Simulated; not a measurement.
Basis-set series for C$_{2}$H$_{4}$AlB, SMILES `[BH]1C=[CH][AlH]1`. The species carries charge 0 and has multiplicity 1. The structure was optimised at the PBE0-D4/def2-TZVP level.

```json
{"functional": "PBE0-D4", "basis": "def2-TZVPP", "functions": "191", "energy (Eh)": "-345.61110", "HOMO (eV)": "-6.74", "LUMO (eV)": "-1.75"}
{"functional": "PBE0-D4", "basis": "def2-QZVPP", "functions": "361", "energy (Eh)": "-345.62412", "HOMO (eV)": "-6.74", "LUMO (eV)": "-1.77"}
{"functional": "ωB97M-V", "basis": "def2-TZVPP", "functions": "191", "energy (Eh)": "-345.78898", "HOMO (eV)": "-8.82", "LUMO (eV)": "0.23"}
{"functional": "ωB97M-V", "basis": "def2-QZVPP", "functions": "361", "energy (Eh)": "-345.80145", "HOMO (eV)": "-8.83", "LUMO (eV)": "0.11"}
```

Give the rows for def2-SVP. (Best estimate.)

Computed: 
| functional | basis | functions | energy (Eh) | HOMO (eV) | LUMO (eV) |
| --- | --- | --- | --- | --- | --- |
| PBE0-D4 | def2-SVP | 80 | -345.41572 | -6.74 | -1.68 |
| ωB97M-V | def2-SVP | 80 | -345.58799 | -8.80 | 0.40 |

Positive LUMOs are unbound and depend on the basis.

Wall times of runs on this molecule (8 atoms): PBE0-D4/def2-SVP single point, 0.55 s; B97M-V/def2-TZVPP single point, 3.9 s; wB97M-V/def2-TZVPP single point, 5.5 s; PBE0-D4/def2-TZVP vibrational analysis, 57 s. They ran on 2 threads of Intel Xeon Platinum 8581C. The hosts were shared with other jobs. The program was a development build.
